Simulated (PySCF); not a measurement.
**Static response to an electric field**

C5H8SeSi.
Geometry (GFN2-xTB, Å), atoms numbered from 1 in this order:
```xyz
15
C5H8SeSi angstrom
C      2.4619   -1.3779    0.7181
C      1.4998   -0.6856    0.5367
C      0.3314    0.1139    0.3094
C      0.6940    1.5684    0.0650
C     -0.5942   -0.4711   -0.7766
Si    -2.2466   -0.4688    0.1682
Se    -0.9197    0.0195    1.9661
H      3.3124   -1.9715    0.8750
H      1.2466    1.9689    0.9134
H      1.3187    1.6478   -0.8252
H     -0.2065    2.1629   -0.0802
H     -0.2778   -1.4818   -1.0368
H     -0.5520    0.1247   -1.6871
H     -2.9177   -1.7604    0.2593
H     -3.1546    0.6188   -0.1936
```

Level: B3LYP/def2-SVPD (PySCF), static field, nuclei fixed, core orbitals frozen in the response. The polarisability tensor in these axes (au):

```
x   136.38  -7.08   0.21
y    -7.08  98.64   0.12
z     0.21   0.12 103.70
```

Problem. What are the eigenvalues, a third of the trace, and Δα (Δα² = ½Σ(αi − αj)² over the three pairs)?

Solution. Principal values 97.35, 103.70 and 137.67 au; mean 112.91 au = 16.73 Å³ = 18.62 × 10⁻⁴⁰ C²·m²/J; Δα = 37.55 au (33 % of the mean).

Problem. What is the dipole moment, and where does it point?

Solution. (-0.08, 0.05, -1.90) D, 1.90 D in size, pointing from the negative to the positive side. Measured along this direction, the outermost atoms are Se7 at the negative end and H13 at the positive end.

Problem. Give the eigenvalues of the traceless quadrupole moment Θ = ½Σq(3rr − r²1), origin at the centre of nuclear charge.

Solution. -2.77, -1.69, 4.46 D·Å. The values depend on the origin, since the dipole doesn't vanish. The electronic extent ⟨r²⟩ about the same centre is 1249 bohr², a root-mean-square distance of 2.02 Å for the 86 electrons.

Problem. Rayleigh depolarisation ratio (linearly polarised light, static tensor)?

Solution. ρ = 3Δα²/(45ᾱ² + 4Δα²) = 4229.5/(573674 + 5639.3) = 0.0073.

Problem. What would n − 1 = 2πNα be for an ideal gas of these molecules at 350 K and 1 atm, electronic part alone?

Solution. N = p/kT = 2.0968 × 10¹⁹ cm⁻³, so n − 1 = 2π × N × 16.73 × 10⁻²⁴ cm³ = 2204 × 10⁻⁶ at long wavelengths.

Problem. How large is μ²/3kT at 298 K beside α?

Solution. In Gaussian units μ²/3kT = 29.39 Å³ against 16.73 Å³, a ratio of 1.76; the Debye molar polarisation (4π/3)N_A(α + μ²/3kT) is 116.4 cm³/mol, leaving out the vibrational part.

Isolated species at its GFN2-xTB geometry (one conformer only). The calculation is non-relativistic, for selenium too.

Timing: the TDDFT B3LYP/def2-SVPD run behind this (15 atoms in its input) took 52 s of wall time on one thread of Arm Neoverse V2, with a peak memory of 0.88 GiB. The host was shared with other jobs.
